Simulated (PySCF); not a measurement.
1-fluoro-1-methoxyethene (C3H5FO), SMILES C=C(F)OC.

Coordinates come from a r2SCAN-D4/def2-SVP optimisation. The geometry has at least one imaginary mode, so it is a saddle point at that level. The values are those of a single conformer.

Two levels are set side by side: TDA-PBE/def2-SVPD (PySCF) and TDA-PBE0/def2-SVPD (PySCF). Vertical, same geometry. The lowest singlet is HOMO→LUMO+1 100 % with PBE and HOMO→LUMO 94 % with the other functional; states are paired by order. Differences are taken from unrounded values.

```
quantity                               TDA-PBE0  TDA-PBE  TDA-PBE minus TDA-PBE0
-------------------------------------  --------  -------  ----------------------
lowest singlet excitation (eV)             6.13     5.37                   -0.77
lowest triplet excitation (TDA) (eV)       4.36     4.43                    0.07
first bright state (f over 0.05) (eV)      7.46     7.10                   -0.36
its oscillator strength                    0.55     0.47                   -0.08
```

A lower first singlet is the usual sign of a functional without exact exchange. Differences between two approximate levels are no errors against the true value.

Rough cost on one machine, each run with all the roots and properties that it gave: TDA-PBE0 against TDA-PBE within a factor of 2.
